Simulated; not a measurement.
Q: The mean radii <r> (bohr) of the occupied orbitals of an atom or ion are listed with their occupations. All-electron calculation, Dirac Kohn-Sham, PBEsol, spin-unpolarised, spherical densities, point nucleus. Program: a radial shooting solver on a logarithmic mesh with Libxc functionals.

orbital  occ.      <r>
1s1/2       2  0.01479
2s1/2       2  0.06145
2p1/2       2  0.05011
2p3/2       4  0.05967
3s1/2       2   0.1598
3p1/2       2   0.1506
3p3/2       4   0.1679
3d3/2       4   0.1453
3d5/2       6   0.1505
4s1/2       2   0.3500
4p1/2       2   0.3496
4p3/2       4   0.3851
4d3/2       4   0.3851
4d5/2       6   0.3961
4f5/2       6   0.3944
4f7/2       8   0.4001
5s1/2       2   0.7499
5p1/2       2   0.7883
5p3/2       4   0.8703
5d3/2       4    1.009
5d5/2       6    1.041
6p1/2       2    1.923
6p3/2       4    2.150
7s1/2       1    4.291
7p1/2       2    5.343

Name the element and its charge. Open shells, if any, fill j = l - 1/2 first.

A: Z = 87, francium, charge 0: Fr in [Xe] 4f14 5d10 6p6 7s1 7p2. The 1s radius gives Z: for a bare nucleus <r> = (2 gamma + 1)/(2Z) with gamma = sqrt(1 - (Z/c)^2), 0.01463 bohr for Z = 87, and screening makes it slightly larger (0.01479 here). The occupations add up to 87, and the charge is Z minus that.

Time and hardware: the run behind this took 0.28 s (wall time) on one thread (processor not recorded).
